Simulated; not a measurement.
Reactions of C2H5BrGe (`[GeH3][CH]=CBr`).

Isolated molecules relaxed with PBE0-D4/def2-TZVP; ΔE leaves out vibrations. CCSD(T)/CBS adds triple-zeta CCSD(T) − MP2 to the extrapolated MP2 energy (def2 sets, frozen cores). This one scheme is used for every species, atoms too. Double bonds are as drawn, so ΔE can hold a change between cis and trans. Functionals use def2-TZVPP. No spin–orbit coupling; open shells (•) take unrestricted orbitals. Spin–orbit coupling would lower the free atoms: a little for C; clearly for Br, Ge. For Br, Ge outer-core shells are correlated without core-valence functions, so the limit isn't a true one: a few kJ/mol of doubt a bond, and 10 to 20 or more in all where bonds break to atoms. Scalar relativity is left out up to krypton. One conformer a species, not always the lowest.

```
                                                  reaction  HF/CBS(def2) (kJ/mol)  ωB97X-V (kJ/mol)  CCSD(T)/CBS(def2) (kJ/mol)
`[GeH3]/[CH]=C\Br` + `OC(O)O` → `OC(O)[O][GeH3]` + `C=CBr`                    -55               -40                         -33
             `[GeH3]/[CH]=C\Br` + HBr → `Br/C=C\Br` + GeH₄                     47                44                          50
  `[GeH3]/[CH]=C\Br` + `O[SiH3]` → `[SiH3]O/C=C\Br` + GeH₄                     43                49                          64
    `[GeH3]/[CH]=C\Br` + `OPO` → `O[P](O)[GeH3]` + `C=CBr`                     -8               -14                         -10
        `[GeH3]/[CH]=C\Br` + H–F → `F/C=[CH]/[GeH3]` + HBr                     -9                 6                          25
            `[GeH3]/[CH]=C\Br` + H₂ → `C=[CH][GeH3]` + HBr                    -97               -68                         -65
              `[GeH3]/[CH]=C\Br` → Br• + 2 C• + Ge• + 5 H•                   2152              2982                        2989
      `[GeH3]/[CH]=C\Br` + `C=N` → `C=[N][GeH3]` + `C=CBr`                    -21                -9                          -4
        `[GeH3]/[CH]=C\Br` + NH₃ → `[NH2][GeH3]` + `C=CBr`                    -24                -8                          -2
                   `[GeH3]/[CH]=C\Br` → `C=CBr` + `[GeH2]`                    122               164                         162
```

Largest T1 diagnostic: 0.014, for `O[P](O)[GeH3]`.

Wall-clock times of runs on species here (2 to 11 atoms): PBE0-D4/def2-TZVPP single point (20 runs), 0.05 to 4.7 s each on 2 to 4 threads; wB97X-V/def2-TZVPP single point (20 runs), 0.15 to 12 s each on 2 to 4 threads; PBE0-D4/def2-TZVP relaxation (20 runs), 0.15 to 60 s each on 2 to 4 threads; CCSD(T)/def2-TZVPP single point (20 runs), 0.1 s to 6.8 min each on 2 to 4 threads, plus one NVIDIA H100 GPU for one of the runs; PBE0-D4/def2-TZVP vibrational analysis (16 runs), 0.15 s to 2 min each on 2 to 4 threads. They ran on various AMD EPYC, Arm Neoverse and Intel Xeon processors (where recorded). Some hosts and some GPUs were shared with other jobs. The program was a development build.
